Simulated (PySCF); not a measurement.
Relaxed structures of CH$_{3}$B$_{2}$Cl, closed shell (PBE0-D4/def2-TZVP; forces vanish, vibrations not checked; lower isomers may exist, and structures with a doubtful reference or unclear bonds are left out; Å). Computed with PySCF 2.14 with density fitting (its default auxiliary sets; JK sets also for MP2 and CCSD(T)) (basis: def2-TZVPP); correlated methods freeze the cores.

**Question.** Rank them by CCSD(T) energy, lowest first, and give each one's height above the lowest. Links in brackets join atoms within 1.22 times the sum of their covalent radii (1.1 for two metals). (Judge from chemistry; the value comes from the calculation.)
A.
a complex of CH₂B₂ ([B]1[BH][CH]1) + HCl
```
7
angstrom
Cl -2.1103 -2.5140 -1.3006
C -0.1220 0.4657 -0.5967
B -0.8973 0.6606 0.5046
B 0.3964 -0.0613 0.8347
H 0.3754 0.4056 -1.5513
H -1.5449 -1.4689 -0.8025
H 1.3640 -0.6166 1.2192
```
B.
CH₃B₂Cl ([BH][CH][BH][Cl])
```
7
angstrom
Cl -0.9371 0.8653 1.5652
C 0.4634 -0.3513 -0.5934
B -0.7545 0.1599 -1.0119
B 0.4801 -0.0134 0.8700
H 1.2638 -0.8729 -1.0957
H -1.7842 0.5884 -1.3790
H 1.3490 -0.2682 1.6448
```
C.
CH₃B₂Cl ([Cl][C]12[H][BH]1[BH]2)
```
7
angstrom
Cl -1.9103 -0.7639 -1.1612
C -0.5457 -0.1543 -0.2906
B -0.1256 0.9356 0.5586
B 0.9659 -0.1366 0.2509
H 0.2235 -0.9860 -0.5577
H -0.5497 1.9213 1.0454
H 1.9366 -0.8144 0.1544
```

**Answer.** By the calculation: B (0.0 kJ/mol), C (215.4 kJ/mol), A (275.5 kJ/mol). Heights count from the lowest.

The T1 diagnostic stays at or below 0.014. The restricted Hartree–Fock reference is unstable towards an unrestricted one at one or more of these structures.

For scale, one of the runs: CCSD(T)/def2-TZVPP, 177 basis functions, launched by `OMP_NUM_THREADS=2 python run.py`. Hardware: 2 CPU threads of an Arm Neoverse V1, shared host. Wall time 6.1 min; peak host memory 1.6 GiB.
